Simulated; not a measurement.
Exchange energies: the exact (Fock) value of the Kohn-Sham orbitals and density-functional approximations, in hartree. Species: Rf3+ [Rn] 5f14 7s1; Ga+ [Ar] 3d10 4s2. All-electron calculation, non-relativistic Kohn-Sham, r2SCAN, spin-polarised, spherical densities, point nucleus; meta-GGA in the generalised Kohn-Sham scheme. Program: a radial shooting solver on a logarithmic mesh with Libxc functionals. Every spin shell is full or empty, so the densities are truly spherical. Functionals are evaluated on that one density, not self-consistently.

functional,Rf3+,Ga+
exact,-527.374,-73.2270
LDA,-509.64,-69.079
B88,-527.71,-73.462
PBEsol,-518.92,-71.455
RPBE,-526.20,-73.323
PW91,-527.62,-73.426
OPTX,-539.05,-73.938
AM05,-510.46,-69.457
SOGGA,-518.89,-71.440
B86b,-527.32,-73.476
G96,-529.95,-73.628
EV93,-524.45,-73.534
revTPSS,-522.78,-72.838
SCAN,-527.35,-73.529
r2SCAN,-526.18,-73.347
MVS,-527.61,-73.358

Timing: of two timed runs behind this, the shorter needed 0.25 s of wall time and the longer 0.49 s, on one thread (processor not recorded).
